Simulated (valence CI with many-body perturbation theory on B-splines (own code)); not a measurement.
## Questions on Db XCIII

Calculated by relativistic CI+MBPT: three valence electrons over a frozen Dirac-Fock core [Ne], a basis of 11 s, 11 p, 9 d, 7 f, 5 g, 2 h, 1 i functions for each j, with the one-electron correlation potential Σ1, the two-electron term Σ2, the three-electron term Σ3, Breit, model QED; selected CI, second order for the rest (own B-spline code, finite nucleus).

The last digits are not significant, and no measured levels were compared; by estimate large intervals hold to a few tenths of a per cent, small ones and those within an open d or f shell to about a per cent.

Levels are named by their leading jj configuration (3d3/2^4 stands for four electrons in 3d with j = 3/2), which in mixed levels can hold well under half, so a name can repeat and another be missing.

Rates and lifetimes use the calculated energies. Strong lines usually hold to 10 to 20 %, long lifetimes can be off by a factor of two.

(1) What is the ground level?

(2) Among levels below 46905 × 10³ cm⁻¹, which E1 lines absorb most strongly from the ground level?

(3) What is the ionisation energy?

(4) What are the static dipole polarisabilities of the lowest levels?

(5) Where does the other parity begin?

(6) How well does LS coupling describe the low levels?

Answers

(1) (3s^2 3p1/2) J=1/2, composition 100 % 3s²3p ²P°, g = 0.621.

(2) to (3s^2 3d3/2) J=3/2 at 0.4984 nm, f = 0.994; to (3s 3p1/2 3p3/2) J=1/2 at 0.5086 nm, f = 0.355; to (3s 3p1/2 3p3/2) J=3/2 at 0.5141 nm, f = 0.0738.

(3) 16402 eV; NIST lists 16400 ± 400 eV (theoretical).

(4) (3s^2 3p1/2) J=1/2 0.000393 bohr³, of which the core gives 8.49e-06.

(5) At (3s 3p1/2^2) J=1/2, 2453.7 × 10³ cm⁻¹.

(6) Among the lowest 20 levels the leading LS term, summed over configurations, holds 60 % on average. For single configurations the figures are 56 % in LS and 92 % in jj coupling. Terms mix most in the J = 5/2 level at 28130 × 10³ cm⁻¹, where the leading one holds 37 %.

Run time: the run behind this took 76 s (wall time) on one thread of Arm Neoverse V2. The host was shared with other jobs.
